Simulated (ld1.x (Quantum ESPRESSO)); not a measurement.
# Scattering properties, TM potential for thulium

ld1.x (Quantum ESPRESSO) 7.5 input, shortened:

```
&input
   title='Tm', zed=69., rel=1, dft='PW91', iswitch=3,
   config='[Xe] 4f13 5d0 6s0 6p0'
 /
 &inputp
   pseudotype=2, tm=.true., lloc=2,
   nlcc=.false.
 /
4
5S  1  0   2.00   0.00  1.75  1.75  0.0
5P  2  1   6.00   0.00  1.30  1.30  0.0
4F  4  3  13.00   0.00  1.25  1.25  0.0
5D  3  2   0.00   0.00  3.10  3.10  0.0
 &test
   configts(1)='4f13 5s2 5p6 5d0 6s0 6p0'
 /
```

The phase is arctan(r·u′/u) with u = r·R(r), unwrapped; energies in Ry, scanned from -7 to 5 Ry. A pole is an energy at which the radial function vanishes at the test radius. The pseudo phase is shifted by a multiple of π to meet the all-electron one at the reference energy, and phase errors are pseudo minus all-electron; the curves can meet again beyond the range given. Levels narrower than the energy grid can be missing from the lists of poles. n/a: not evaluated, since a narrow level or a reset projector energy made the automatic matching unsafe.

```
channel  radius (bohr)  reference energy (Ry)  poles, all-electron  poles, pseudo  unbroken range about the reference energy with phases within 0.05 rad  phase error 1 Ry above the reference energy (rad)
      s           3.35                  -5.01                 0.11    -3.02, 1.03                                                                    n/a                                                n/a
      p           3.35                  -3.05          -3.02, 1.19    -3.02, 1.07                                                              below 2.3                                             +0.002
      d           3.35                  -1.00          -0.63, 3.17    -0.63, 3.33                                                              below 0.5                                             +0.013
      f           3.35                  -1.30          -1.28, 1.72    -1.28, 1.80                                                              below 0.1                                             +0.014
```

Note: ghost state, extra bound levels that the all-electron valence spectrum of the same l lacks: s at -41.3 eV. A true bound ghost makes a file unfit for plane-wave use.

Phases in the p channel:

| E (Ry) | all-electron | pseudo |
| --- | --- | --- |
| -7.00 | 1.445 | 1.445 |
| -6.48 | 1.439 | 1.439 |
| -5.96 | 1.431 | 1.431 |
| -5.44 | 1.422 | 1.423 |
| -4.92 | 1.411 | 1.411 |
| -4.40 | 1.397 | 1.397 |
| -3.88 | 1.375 | 1.375 |
| -3.36 | 1.322 | 1.323 |
| -2.84 | -1.738 | -1.737 |
| -2.32 | -1.818 | -1.817 |
| -1.80 | -1.897 | -1.895 |
| -1.28 | -2.061 | -2.057 |
| -0.76 | -2.674 | -2.671 |
| -0.24 | -4.120 | -4.141 |
| 0.28 | -4.521 | -4.536 |
| 0.80 | -4.654 | -4.669 |
| 1.32 | -4.729 | -4.747 |
| 1.84 | -4.788 | -4.816 |
| 2.36 | -4.854 | -4.908 |
| 2.88 | -4.957 | -5.110 |
| 3.40 | -5.223 | -6.197 |
| 3.92 | -6.562 | -7.456 |
| 4.44 | -7.479 | -7.677 |
| 4.96 | -7.669 | -7.761 |

Run time: the calculation behind this needed 12 s of wall time on one thread (processor not recorded).
